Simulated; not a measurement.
Nudged elastic band run: CH₆AlO₂

input.yaml

```yaml
crystal:
  periodic: [false, false, false]
  atoms:
    - { symbol: Al, position_ang: [-0.108003, -0.692895, 0.584024] }
    - { symbol: H, position_ang: [0.515419, -2.15008, 0.371378] }
    - { symbol: C, position_ang: [1.702565, 0.055922, -0.605156] }
    - { symbol: H, position_ang: [2.390318, -0.766406, -0.806687] }
    - { symbol: H, position_ang: [1.076527, 0.412438, -1.429355] }
    - { symbol: H, position_ang: [1.967757, 0.753922, 0.195994] }
    - { symbol: O, position_ang: [-1.414067, -0.262464, -0.438992] }
    - { symbol: H, position_ang: [-2.147855, 0.321215, -0.247949] }
    - { symbol: O, position_ang: [0.127326, 0.023442, 2.122953] }
    - { symbol: H, position_ang: [-0.430388, 0.657005, 2.573592] }
magnetization:
  spin_polarized: true
  initial_magnetization: 1
basis:
  gaussian: { orbitals: def2-SVP }
hamiltonian:
  xc: pbe0
  dispersion: d4
neb:
  order_check: false
  images: 5
  f_tol: 0.03
  max_iterations: 60
  final_atoms:
    - { symbol: Al, position_ang: [0.10380031, 0.56871147, 0.3750241] }
    - { symbol: H, position_ang: [0.08347539, -0.60456376, 2.71499856] }
    - { symbol: C, position_ang: [1.67407454, 0.21961215, -0.76264779] }
    - { symbol: H, position_ang: [1.69406368, -0.83930483, -1.0744277] }
    - { symbol: H, position_ang: [1.65537949, 0.84360437, -1.67181258] }
    - { symbol: H, position_ang: [2.61434168, 0.44205654, -0.23153425] }
    - { symbol: O, position_ang: [-1.40627795, -0.29411994, 0.03201732] }
    - { symbol: H, position_ang: [-2.19607185, 0.08618619, -0.35517461] }
    - { symbol: O, position_ang: [0.17866777, -0.90222676, 1.80137618] }
    - { symbol: H, position_ang: [-0.72185406, -1.16785643, 1.49198276] }
  initial_path:
    images:
      - { positions_ang: [[-0.108003, -0.692895, 0.584024], [0.515419, -2.15008, 0.371378], [1.702565, 0.055922, -0.605156], [2.390318, -0.766406, -0.806687], [1.076527, 0.412438, -1.429355], [1.967757, 0.753922, 0.195994], [-1.414067, -0.262464, -0.438992], [-2.147855, 0.321215, -0.247949], [0.127326, 0.023442, 2.122953], [-0.430388, 0.657005, 2.573592]] }
      - { positions_ang: [[-0.06913854, -0.45479953, 0.39025979], [0.34473255, -1.43863162, 0.85169967], [1.70692534, 0.02512009, -0.7296817], [2.25939937, -0.87525765, -0.92773453], [1.2527975, 0.4406828, -1.60147437], [2.14761418, 0.65380721, 0.00584149], [-1.45228445, -0.13824355, -0.58935511], [-2.12430198, -0.02465205, -0.39865943], [0.08474195, 0.00142625, 2.45598931], [-0.47088691, 0.16264705, 2.86291687]] }
      - { positions_ang: [[-0.03027408, -0.21670406, 0.19649558], [0.17404609, -0.72718324, 1.33202134], [1.71128569, -0.00568182, -0.85420739], [2.12848074, -0.98410929, -1.04878205], [1.42906799, 0.4689276, -1.77359375], [2.32747135, 0.55369242, -0.18431101], [-1.4905019, -0.01402311, -0.73971822], [-2.10074896, -0.3705191, -0.54936986], [0.0421579, -0.02058951, 2.78902562], [-0.51138582, -0.33171089, 3.15224174]] }
      - { positions_ang: [[0.00859039, 0.02139141, 0.00273137], [0.00335964, -0.01573486, 1.81234301], [1.71564603, -0.03648373, -0.97873309], [1.99756211, -1.09296094, -1.16982958], [1.60533849, 0.4971724, -1.94571312], [2.50732853, 0.45357762, -0.37446352], [-1.52871936, 0.11019734, -0.89008132], [-2.07719595, -0.71638615, -0.70008028], [-0.00042615, -0.04260526, 3.12206193], [-0.55188473, -0.82606884, 3.4415666]] }
      - { positions_ang: [[0.04032703, 0.20383143, 0.12682895], [0.03006489, -0.21201116, 2.11322819], [1.70178887, 0.04888156, -0.90670465], [1.89639597, -1.0084089, -1.13802895], [1.62201882, 0.61264973, -1.85441294], [2.54299958, 0.44973726, -0.32682043], [-1.48790555, -0.02457509, -0.58271511], [-2.11682125, -0.44886203, -0.58511173], [0.05927182, -0.32914576, 2.68183335], [-0.60854117, -0.93999804, 2.79170532]] }
      - { positions_ang: [[0.07206367, 0.38627145, 0.25092652], [0.05677014, -0.40828746, 2.41411338], [1.68793171, 0.13424686, -0.83467622], [1.79522982, -0.92385687, -1.10622832], [1.63869915, 0.72812705, -1.76311276], [2.57867063, 0.4458969, -0.27917734], [-1.44709175, -0.15934751, -0.27534889], [-2.15644655, -0.18133792, -0.47014317], [0.11896979, -0.61568626, 2.24160477], [-0.66519762, -1.05392724, 2.14184404]] }
      - { positions_ang: [[0.10380031, 0.56871147, 0.3750241], [0.08347539, -0.60456376, 2.71499856], [1.67407454, 0.21961215, -0.76264779], [1.69406368, -0.83930483, -1.0744277], [1.65537949, 0.84360437, -1.67181258], [2.61434168, 0.44205654, -0.23153425], [-1.40627795, -0.29411994, 0.03201732], [-2.19607185, 0.08618619, -0.35517461], [0.17866777, -0.90222676, 1.80137618], [-0.72185406, -1.16785643, 1.49198276]] }
```

Run as:

```bash
$ dft run input.yaml --threads 4 --pin off --max-ram 5120MiB --backend cpu --events-out ev --progress --plain --runs-dir out
```

Output, in part (warnings, iteration lines):

```
NEB end point (image 0): max|allowed force component| = 1.878e-2 eV/Å (the criterion of neb.relax_end_points is 1.000e-2)
NEB end point (image 6): max|allowed force component| = 2.334e-2 eV/Å (the criterion of neb.relax_end_points is 1.000e-2)
NEB iter   1: max|band force component| = 7.168e2 eV/Å  barrier→ = 126.3109 eV  barrier← = 126.5224 eV  Δτ_max = 0.1998 Å  (243 SCF iters)
NEB iter   2: max|band force component| = 4.245e2 eV/Å  barrier→ = 70.4000 eV  barrier← = 70.6116 eV  Δτ_max = 0.1985 Å  (186 SCF iters)
NEB iter   3: max|band force component| = 2.204e2 eV/Å  barrier→ = 35.7078 eV  barrier← = 35.9193 eV  Δτ_max = 0.2000 Å  (172 SCF iters)
NEB iter   4: max|band force component| = 1.287e2 eV/Å  barrier→ = 19.4549 eV  barrier← = 19.6665 eV  Δτ_max = 0.1902 Å  (179 SCF iters)
NEB iter   5: max|band force component| = 7.440e1 eV/Å  barrier→ = 10.1812 eV  barrier← = 10.3927 eV  Δτ_max = 0.1879 Å  (161 SCF iters)
NEB iter   6: max|band force component| = 4.098e1 eV/Å  barrier→ = 5.7958 eV  barrier← = 6.0073 eV  Δτ_max = 0.1941 Å  (168 SCF iters)
NEB iter   7: max|band force component| = 1.883e1 eV/Å  barrier→ = 6.6407 eV  barrier← = 6.8522 eV  Δτ_max = 0.1012 Å  (172 SCF iters)
NEB iter   8: max|band force component| = 1.055e1 eV/Å  barrier→ = 4.8821 eV  barrier← = 5.0936 eV  Δτ_max = 0.0504 Å  (158 SCF iters)
NEB iter   9: max|band force component| = 7.601e0 eV/Å  barrier→ = 3.6270 eV  barrier← = 3.8385 eV  Δτ_max = 0.0249 Å  (155 SCF iters)
NEB iter  10: max|band force component| = 6.726e0 eV/Å  barrier→ = 2.7972 eV  barrier← = 3.0087 eV  Δτ_max = 0.0250 Å  (157 SCF iters)
NEB iter  11: max|band force component| = 5.548e0 eV/Å  barrier→ = 2.1302 eV  barrier← = 2.3417 eV  Δτ_max = 0.0500 Å  (159 SCF iters)
NEB iter  12: max|band force component| = 3.419e0 eV/Å  barrier→ = 1.3798 eV  barrier← = 1.5914 eV  Δτ_max = 0.1016 Å  (157 SCF iters)
NEB iter  13: max|band force component| = 2.064e0 eV/Å  barrier→ = 0.9900 eV  barrier← = 1.2015 eV  Δτ_max = 0.2000 Å  (160 SCF iters)
NEB iter  14: max|band force component| = 1.185e0 eV/Å  barrier→ = 0.6696 eV  barrier← = 0.8811 eV  Δτ_max = 0.2000 Å  (161 SCF iters)
NEB iter  15: max|band force component| = 1.418e1 eV/Å  barrier→ = 1.5306 eV  barrier← = 1.7421 eV  Δτ_max = 0.1022 Å  (170 SCF iters)
NEB iter  16: max|band force component| = 5.590e0 eV/Å  barrier→ = 0.7188 eV  barrier← = 0.9303 eV  Δτ_max = 0.2000 Å  (156 SCF iters)
NEB iter  17: max|band force component| = 2.594e0 eV/Å  barrier→ = 0.6350 eV  barrier← = 0.8466 eV  Δτ_max = 0.2000 Å  (157 SCF iters)
NEB iter  18: max|band force component| = 1.192e0 eV/Å  barrier→ = 0.7775 eV  barrier← = 0.9891 eV  Δτ_max = 0.2000 Å  (158 SCF iters)
NEB iter  19: max|band force component| = 6.233e-1 eV/Å  barrier→ = 0.6936 eV  barrier← = 0.9051 eV  Δτ_max = 0.1999 Å  (157 SCF iters)
NEB iter  20: max|band force component| = 1.038e0 eV/Å  barrier→ = 0.6737 eV  barrier← = 0.8853 eV  Δτ_max = 0.1014 Å  (158 SCF iters)
NEB iter  21: max|band force component| = 7.209e-1 eV/Å  barrier→ = 0.6522 eV  barrier← = 0.8638 eV  Δτ_max = 0.1028 Å  (154 SCF iters)
NEB iter  22: max|band force component| = 4.029e-1 eV/Å  barrier→ = 0.6491 eV  barrier← = 0.8606 eV  CI = image 4  Δτ_max = 0.1022 Å  (154 SCF iters)
NEB iter  23: max|band force component| = 2.825e-1 eV/Å  barrier→ = 0.6358 eV  barrier← = 0.8473 eV  CI = image 4  Δτ_max = 0.1011 Å  (151 SCF iters)
NEB iter  24: max|band force component| = 2.940e-1 eV/Å  barrier→ = 0.6233 eV  barrier← = 0.8348 eV  CI = image 4  Δτ_max = 0.1003 Å  (153 SCF iters)
NEB iter  25: max|band force component| = 2.453e-1 eV/Å  barrier→ = 0.6110 eV  barrier← = 0.8226 eV  CI = image 4  Δτ_max = 0.1994 Å  (149 SCF iters)
NEB iter  26: max|band force component| = 3.072e-1 eV/Å  barrier→ = 0.6417 eV  barrier← = 0.8532 eV  CI = image 4  Δτ_max = 0.1009 Å  (152 SCF iters)
NEB iter  27: max|band force component| = 4.772e-1 eV/Å  barrier→ = 0.6281 eV  barrier← = 0.8396 eV  CI = image 4  Δτ_max = 0.1976 Å  (149 SCF iters)
NEB iter  28: max|band force component| = 5.949e-1 eV/Å  barrier→ = 0.6393 eV  barrier← = 0.8509 eV  CI = image 4  Δτ_max = 0.1007 Å  (153 SCF iters)
NEB iter  29: max|band force component| = 4.713e-1 eV/Å  barrier→ = 0.6153 eV  barrier← = 0.8269 eV  CI = image 4  Δτ_max = 0.1985 Å  (148 SCF iters)
NEB iter  30: max|band force component| = 3.539e-1 eV/Å  barrier→ = 0.5898 eV  barrier← = 0.8013 eV  CI = image 4  Δτ_max = 0.2000 Å  (156 SCF iters)
NEB iter  31: max|band force component| = 2.192e-1 eV/Å  barrier→ = 0.6180 eV  barrier← = 0.8295 eV  CI = image 4  Δτ_max = 0.1941 Å  (156 SCF iters)
NEB iter  32: max|band force component| = 3.043e-1 eV/Å  barrier→ = 0.5848 eV  barrier← = 0.7963 eV  CI = image 4  Δτ_max = 0.2000 Å  (151 SCF iters)
NEB iter  33: max|band force component| = 4.327e-1 eV/Å  barrier→ = 0.5573 eV  barrier← = 0.7689 eV  CI = image 4  Δτ_max = 0.1003 Å  (152 SCF iters)
NEB iter  34: max|band force component| = 3.357e-1 eV/Å  barrier→ = 0.5778 eV  barrier← = 0.7893 eV  CI = image 4  Δτ_max = 0.0998 Å  (149 SCF iters)
NEB iter  35: max|band force component| = 1.149e0 eV/Å  barrier→ = 0.5620 eV  barrier← = 0.7736 eV  CI = image 4  Δτ_max = 0.0504 Å  (147 SCF iters)
NEB iter  36: max|band force component| = 2.725e-1 eV/Å  barrier→ = 0.5668 eV  barrier← = 0.7783 eV  CI = image 4  Δτ_max = 0.1003 Å  (142 SCF iters)
NEB iter  37: max|band force component| = 2.071e-1 eV/Å  barrier→ = 0.5607 eV  barrier← = 0.7723 eV  CI = image 4  Δτ_max = 0.1002 Å  (152 SCF iters)
NEB iter  38: max|band force component| = 3.042e-1 eV/Å  barrier→ = 0.5546 eV  barrier← = 0.7661 eV  CI = image 4  Δτ_max = 0.0503 Å  (147 SCF iters)
NEB iter  39: max|band force component| = 1.634e-1 eV/Å  barrier→ = 0.5540 eV  barrier← = 0.7656 eV  CI = image 4  Δτ_max = 0.1000 Å  (144 SCF iters)
NEB iter  40: max|band force component| = 2.165e-1 eV/Å  barrier→ = 0.5440 eV  barrier← = 0.7556 eV  CI = image 4  Δτ_max = 0.0500 Å  (149 SCF iters)
NEB iter  41: max|band force component| = 2.019e-1 eV/Å  barrier→ = 0.5355 eV  barrier← = 0.7471 eV  CI = image 4  Δτ_max = 0.0501 Å  (149 SCF iters)
NEB iter  42: max|band force component| = 6.205e-1 eV/Å  barrier→ = 0.5282 eV  barrier← = 0.7398 eV  CI = image 4  Δτ_max = 0.0251 Å  (149 SCF iters)
NEB iter  43: max|band force component| = 1.563e-1 eV/Å  barrier→ = 0.5260 eV  barrier← = 0.7375 eV  CI = image 4  Δτ_max = 0.0501 Å  (151 SCF iters)
NEB iter  44: max|band force component| = 1.516e-1 eV/Å  barrier→ = 0.5343 eV  barrier← = 0.7459 eV  CI = image 4  Δτ_max = 0.0980 Å  (153 SCF iters)
NEB iter  45: max|band force component| = 1.650e-1 eV/Å  barrier→ = 0.5097 eV  barrier← = 0.7212 eV  CI = image 4  Δτ_max = 0.0994 Å  (154 SCF iters)
NEB iter  46: max|band force component| = 2.121e-1 eV/Å  barrier→ = 0.4885 eV  barrier← = 0.7000 eV  CI = image 4  Δτ_max = 0.0500 Å  (142 SCF iters)
NEB iter  47: max|band force component| = 2.258e-1 eV/Å  barrier→ = 0.4867 eV  barrier← = 0.6982 eV  CI = image 4  Δτ_max = 0.0501 Å  (145 SCF iters)
NEB iter  48: max|band force component| = 2.475e-1 eV/Å  barrier→ = 0.4910 eV  barrier← = 0.7025 eV  CI = image 4  Δτ_max = 0.1002 Å  (137 SCF iters)
NEB iter  49: max|band force component| = 2.121e-1 eV/Å  barrier→ = 0.5000 eV  barrier← = 0.7115 eV  CI = image 4  Δτ_max = 0.1892 Å  (150 SCF iters)
NEB iter  50: max|band force component| = 1.913e-1 eV/Å  barrier→ = 0.5059 eV  barrier← = 0.7175 eV  CI = image 4  Δτ_max = 0.1965 Å  (155 SCF iters)
NEB iter  51: max|band force component| = 1.637e-1 eV/Å  barrier→ = 0.4969 eV  barrier← = 0.7085 eV  CI = image 4  Δτ_max = 0.0988 Å  (136 SCF iters)
NEB iter  52: max|band force component| = 1.891e-1 eV/Å  barrier→ = 0.4868 eV  barrier← = 0.6984 eV  CI = image 4  Δτ_max = 0.0501 Å  (147 SCF iters)
NEB iter  53: max|band force component| = 1.686e-1 eV/Å  barrier→ = 0.4813 eV  barrier← = 0.6928 eV  CI = image 4  Δτ_max = 0.1002 Å  (144 SCF iters)
NEB iter  54: max|band force component| = 1.056e-1 eV/Å  barrier→ = 0.4744 eV  barrier← = 0.6859 eV  CI = image 4  Δτ_max = 0.0995 Å  (152 SCF iters)
NEB iter  55: max|band force component| = 1.271e-1 eV/Å  barrier→ = 0.4690 eV  barrier← = 0.6805 eV  CI = image 4  Δτ_max = 0.0504 Å  (151 SCF iters)
NEB iter  56: max|band force component| = 1.479e-1 eV/Å  barrier→ = 0.4637 eV  barrier← = 0.6753 eV  CI = image 4  Δτ_max = 0.0503 Å  (142 SCF iters)
NEB iter  57: max|band force component| = 1.565e-1 eV/Å  barrier→ = 0.4568 eV  barrier← = 0.6684 eV  CI = image 4  Δτ_max = 0.1011 Å  (142 SCF iters)
NEB iter  58: max|band force component| = 1.711e-1 eV/Å  barrier→ = 0.4467 eV  barrier← = 0.6582 eV  CI = image 4  Δτ_max = 0.2000 Å  (149 SCF iters)
NEB iter  59: max|band force component| = 3.219e-1 eV/Å  barrier→ = 0.4433 eV  barrier← = 0.6549 eV  CI = image 4  Δτ_max = 0.0996 Å  (149 SCF iters)
NEB iter  60: max|band force component| = 3.019e-1 eV/Å  barrier→ = 0.4508 eV  barrier← = 0.6623 eV  CI = image 4  Δτ_max = 0.2000 Å  (137 SCF iters)
Error: NEB band did not converge after 60 iterations: max|band force component| = 3.02e-1 eV/Å (threshold 3.0e-2); raise `neb.max_iterations` in a new run, which can start from the last band evaluated (`neb.initial_path`, with `crystal.atoms` and `neb.final_atoms` set to its first and last images), …
```

The run ended unconverged. The band didn't meet its force threshold, so its energies are provisional: the largest band force was still 0.30 eV/Å, and over the last iterations the top stayed at 0.45 eV. Neighbouring images lie up to 2.8 Å apart, so the band is torn or far too coarse. Inner images lie below an end point, which means an intermediate or an end that isn't the lowest structure nearby.

Final band (atoms are numbered from 1 in the order of the input):

```json
{"image": "0", "path coordinate (Å)": "0.00", "energy (eV)": "0.00", "Al1–H2 (Å)": "1.60", "H2–O9 (Å)": "2.82"}
{"image": "1", "path coordinate (Å)": "2.78", "energy (eV)": "0.00", "Al1–H2 (Å)": "1.60", "H2–O9 (Å)": "2.82"}
{"image": "2", "path coordinate (Å)": "5.55", "energy (eV)": "-0.20", "Al1–H2 (Å)": "2.54", "H2–O9 (Å)": "0.97"}
{"image": "3", "path coordinate (Å)": "8.33", "energy (eV)": "-0.17", "Al1–H2 (Å)": "2.65", "H2–O9 (Å)": "0.97"}
{"image": "4", "path coordinate (Å)": "11.10", "energy (eV)": "0.45", "Al1–H2 (Å)": "3.78", "H2–O9 (Å)": "0.97"}
{"image": "5", "path coordinate (Å)": "13.66", "energy (eV)": "0.33", "Al1–H2 (Å)": "2.86", "H2–O9 (Å)": "0.97"}
{"image": "6", "path coordinate (Å)": "16.22", "energy (eV)": "-0.21", "Al1–H2 (Å)": "2.62", "H2–O9 (Å)": "0.97"}
```

The run took 6.9 min on 4 threads of Arm Neoverse V1 (shared host), peak memory 0.24 GiB.
